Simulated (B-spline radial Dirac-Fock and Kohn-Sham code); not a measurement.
Ionisation of each subshell: Am

System: the free americium atom in the configuration [Rn] 5f8 7s1 (not the ground configuration); nuclear rms radius 5.9048 fm (A = 243).

The computed values come from a B-spline atomic structure program: multi-electron Dirac-Fock with separately optimised hole states, Breit and Lamb-shift corrections added in first order. Electron correlation is not included. Energies are counted from the vacuum level. Subshells whose hole state is unreliable or did not converge are left out.

All terms are in eV, carry their sign (relaxation lowers the binding energy) and add up to the binding energy; ⟨r⟩ is the mean radius of the orbital in the initial state.

| subshell | −ε (Koopmans) | relaxation | Breit | QED | binding energy | ⟨r⟩ (bohr) |
| --- | --- | --- | --- | --- | --- | --- |
| K (1s) | 125903.3 | -111.53 | -537.08 | -287.48 | 124967.2 | 0.013 |
| L1 (2s) | 23995.2 | -68.60 | -67.78 | -48.58 | 23810.2 | 0.054 |
| L2 (2p1/2) | 23139.0 | -74.61 | -112.23 | -4.57 | 22947.6 | 0.043 |
| L3 (2p3/2) | 18639.7 | -67.93 | -58.38 | -6.52 | 18506.9 | 0.054 |
| M1 (3s) | 6203.0 | -41.09 | -13.61 | -11.42 | 6136.8 | 0.140 |
| M2 (3p1/2) | 5813.2 | -42.76 | -22.92 | -1.43 | 5746.1 | 0.131 |
| M3 (3p3/2) | 4757.6 | -39.05 | -11.12 | -1.78 | 4705.6 | 0.150 |
| M4 (3d3/2) | 4148.0 | -42.87 | -9.98 | 0.76 | 4096.0 | 0.130 |
| M5 (3d5/2) | 3939.3 | -41.67 | -6.61 | 0.25 | 3891.3 | 0.135 |
| N1 (4s) | 1652.5 | -21.59 | -3.21 | -3.07 | 1624.6 | 0.304 |
| N2 (4p1/2) | 1473.8 | -21.79 | -5.49 | -0.32 | 1446.2 | 0.302 |
| N3 (4p3/2) | 1190.6 | -19.80 | -2.29 | -0.43 | 1168.1 | 0.337 |
| N4 (4d3/2) | 906.5 | -20.15 | -1.74 | 0.22 | 884.9 | 0.333 |
| N5 (4d5/2) | 854.7 | -19.57 | -0.91 | 0.09 | 834.3 | 0.344 |
| N6 (4f5/2) | 480.0 | -20.55 | -0.10 | 0.20 | 459.5 | 0.331 |
| N7 (4f7/2) | 466.3 | -20.22 | 0.26 | 0.15 | 446.5 | 0.336 |
| O1 (5s) | 382.1 | -10.94 | -0.75 | -0.78 | 369.7 | 0.631 |
| O2 (5p1/2) | 308.8 | -10.55 | -1.24 | -0.06 | 297.0 | 0.655 |
| O3 (5p3/2) | 239.7 | -9.31 | -0.44 | -0.09 | 229.9 | 0.731 |
| O4 (5d3/2) | 129.4 | -8.24 | -0.24 | 0.06 | 121.0 | 0.814 |
| O5 (5d5/2) | 118.7 | -7.79 | -0.08 | 0.03 | 110.9 | 0.842 |
| P2 (6p1/2) | 34.00 | -2.87 | -0.20 | -0.01 | 30.92 | 1.591 |
| P3 (6p3/2) | 22.68 | -2.08 | -0.06 | -0.01 | 20.53 | 1.868 |
| Q1 (7s) | 4.43 | -0.07 | -0.01 | -0.01 | 4.34 | 4.897 |

For the deepest level, K (1s), the Breit terms make up -0.430 % of the binding energy, QED -0.230 % and orbital relaxation -0.089 %.

Spin-orbit splittings: 2p 4440.8 eV, 3p 1040.5 eV, 3d 204.7 eV, 4p 278.0 eV, 4d 50.60 eV, 4f 13.09 eV, 5p 67.09 eV, 5d 10.09 eV.
